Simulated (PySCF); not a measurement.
Intended: technetium atom (Tc), sextet (all electrons, no relativity), TPSS/3-21G run with PySCF.

PySCF was given this input:
```python
from pyscf import gto, scf, dft

mol = gto.M(
    atom='''
Tc    0.00000000    0.00000000    0.00000000
''',
    basis='3-21g',
    spin=5,
    verbose=4,
)

mf = dft.UKS(mol)
mf.xc = 'tpss'
mf.max_cycle = 2
mf.kernel()
```

The log (banner, timings and long lists left out):

```
number of NR pGTOs = 81
number of NR cGTOs = 36
basis = 3-21g
ecp = {}

******** <class 'pyscf.dft.uks.UKS'> ********
method = UKS
initial guess = minao
damping factor = 0
level_shift factor = 0
DIIS = <class 'pyscf.scf.diis.CDIIS'>
diis_start_cycle = 1
diis_space = 8
diis_damp = 0
SCF conv_tol = 1e-09
SCF conv_tol_grad = None
SCF max_cycles = 2
direct_scf = True
direct_scf_tol = 1e-13
number electrons alpha = 24  beta = 19
XC library pyscf.dft.libxc version 7.1.2
    S. Lehtola, C. Steigemann, M. J. T. Oliveira, and M. A. L. Marques,  SoftwareX 7, 1–5 (2018)
XC functionals = tpss
    J. Tao, J. P. Perdew, V. N. Staroverov, and G. E. Scuseria,  Phys. Rev. Lett. 91, 146401 (2003)
    J. P. Perdew, J. Tao, V. N. Staroverov, and G. E. Scuseria,  J. Chem. Phys. 120, 6898 (2004)
    J. Tao, J. P. Perdew, V. N. Staroverov, and G. E. Scuseria,  Phys. Rev. Lett. 91, 146401 (2003)
    J. P. Perdew, J. Tao, V. N. Staroverov, and G. E. Scuseria,  J. Chem. Phys. 120, 6898 (2004)
radial grids:
    Treutler-Ahlrichs [JCP 102, 346 (1995); DOI:10.1063/1.469408] (M4) radial grids

becke partition: Becke, JCP 88, 2547 (1988); DOI:10.1063/1.454033
pruning grids: <function nwchem_prune>
grids dens level: 3
symmetrized grids: False
atomic radii adjust function: <function treutler_atomic_radii_adjust>
small_rho_cutoff = 0
Set gradient conv threshold to 3.16228e-05
tot grids = 22176
init E= -4180.36884051777

cycle= 1 E= -4184.16979699833  delta_E= -3.8  |g|= 1.14  |ddm|= 2.48

cycle= 2 E= -4185.6766385358  delta_E= -1.51  |g|=  1.3  |ddm|= 3.82
SCF not converged.
SCF energy = -4185.6766385358 after 2 cycles  <S^2> = 8.7500216  2S+1 = 6.0000072
```

**Question.** What went wrong, and how is it mended?

**Answer.** max_cycle is too small for the SCF. The run doesn't converge: `SCF not converged.`. Mend: leave the default of 50.
```diff
 mf.xc = 'tpss'
-mf.max_cycle = 2
 mf.kernel()
```
The mended run converges to -4186.80306 Eh.
